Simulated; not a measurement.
Mn2+, configuration [Ar] 3d5. Calculated with a radial shooting solver on a logarithmic mesh with Libxc functionals: non-relativistic Kohn-Sham, B86b exchange with PBE correlation, spin-polarised, spherical densities, point nucleus; open shells are filled with parallel spins first.

Local quantities along the radius. ELF = 1/(1 + alpha^2) is the electron localisation function; alpha = (tau - tau_W)/tau_unif compares the Pauli kinetic energy density with that of the uniform gas (summed over spins); r v_xc is r times the local exchange-correlation potential of spin up (hartree bohr).

r (bohr)    ELF    alpha   r v_xc
0.003731  1.000  0.01583  -0.1140
0.004743  1.000  0.01694  -0.1332
0.006078  1.000  0.01854  -0.1576
0.007726  1.000  0.02073  -0.1861
0.009901  0.999  0.02403  -0.2211
0.01269   0.999  0.02905  -0.2621
0.01613   0.999  0.03675  -0.3071
0.02067   0.997  0.05013  -0.3576
0.02649   0.994  0.07454  -0.4094
0.03367   0.986   0.1210  -0.4564
0.04315   0.952   0.2246  -0.4960
0.05529   0.822   0.4647  -0.5216
0.07029   0.525   0.9521  -0.5337
0.09007   0.292    1.557  -0.5383
0.1145    0.323    1.449  -0.5835
0.1467    0.577   0.8565  -0.7182
0.188     0.786   0.5225  -0.8357
0.239     0.827   0.4582  -0.8814
0.3063    0.655   0.7258  -0.8454
0.3925    0.228    1.839  -0.7615
0.499     0.224    1.863  -0.8197
0.6395    0.632   0.7624   -1.031
0.8195    0.799   0.5011   -1.143
1.042     0.767   0.5515   -1.125
1.335     0.589   0.8352  -0.9998
1.697     0.315    1.475  -0.8205
2.175     0.115    2.781  -0.6309
2.787     0.031    5.555  -0.4942
3.543     0.006    13.35  -0.3906
4.54      0.000    48.18  -0.2555

On this mesh the ELF has minima near r = 0.10, 0.44 bohr, which separate the shells, and maxima near 0.24 (0.83), 0.82 (0.80).

The calculation behind this took 0.12 s of wall time on one thread (processor not recorded).
